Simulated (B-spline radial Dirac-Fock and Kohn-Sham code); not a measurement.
Electron momentum distribution of Cm⁵⁵⁺: Compton profiles

System: curium as Cm⁵⁵⁺, configuration [Kr] 4d5.

Model: the impulse approximation on Dirac-Fock orbitals of the configuration average with a finite nucleus. Program: a radial atomic solver. pz is in atomic units of momentum; subshell profiles are per electron, for a selection of subshells; open shells are spread over both j values by their weights.

| pz | J total | J 1s1/2 | J 2p3/2 | J 4d5/2 |
| --- | --- | --- | --- | --- |
| 0 | 1.488 | 0.00693 | 0.0145 | 0.0478 |
| 0.6 | 1.484 | 0.00693 | 0.0145 | 0.0478 |
| 0.8 | 1.481 | 0.00693 | 0.0145 | 0.0478 |
| 1 | 1.477 | 0.00693 | 0.0145 | 0.0478 |
| 1.2 | 1.471 | 0.00693 | 0.0145 | 0.0478 |
| 1.4 | 1.466 | 0.00693 | 0.0145 | 0.0478 |
| 1.6 | 1.459 | 0.00693 | 0.0145 | 0.0478 |
| 1.8 | 1.451 | 0.00693 | 0.0145 | 0.0478 |
| 2 | 1.442 | 0.00693 | 0.0145 | 0.0478 |
| 2.5 | 1.415 | 0.00692 | 0.0145 | 0.0477 |
| 3 | 1.383 | 0.00692 | 0.0145 | 0.0476 |
| 4 | 1.301 | 0.00691 | 0.0145 | 0.0469 |
| 5 | 1.201 | 0.00689 | 0.0145 | 0.0451 |
| 7 | 0.9782 | 0.00685 | 0.0144 | 0.0370 |
| 10 | 0.6978 | 0.00677 | 0.0142 | 0.0187 |
| 15 | 0.4401 | 0.00657 | 0.0133 | 0.00383 |
| 20 | 0.2872 | 0.00631 | 0.0118 | 0.00293 |
| 30 | 0.1278 | 0.00564 | 0.00774 | 0.00150 |
| 40 | 0.06418 | 0.00487 | 0.00432 | 0.000433 |
| 60 | 0.02170 | 0.00337 | 0.00114 | 3.55e-05 |
| 100 | 0.005288 | 0.00143 | 9.67e-05 | < 1e-6 |

J(0) = 1.488. The 4p3/2 subshell gives the largest part, 17 %.

Mean momentum ⟨p⟩ by subshell (a.u.): 1s1/2 121, 2s1/2 43.0, 2p1/2 55.6, 2p3/2 43.5, 3s1/2 21.5, 3p1/2 25.5, 3p3/2 22.0, 3d3/2 26.2, 3d5/2 25.2, 4s1/2 12.9, 4p1/2 14.4, 4p3/2 13.1, 4d3/2 14.9, 4d5/2 14.5.

Values without a named source are computed, but for edge energies of neutral atoms, which are taken from tables.
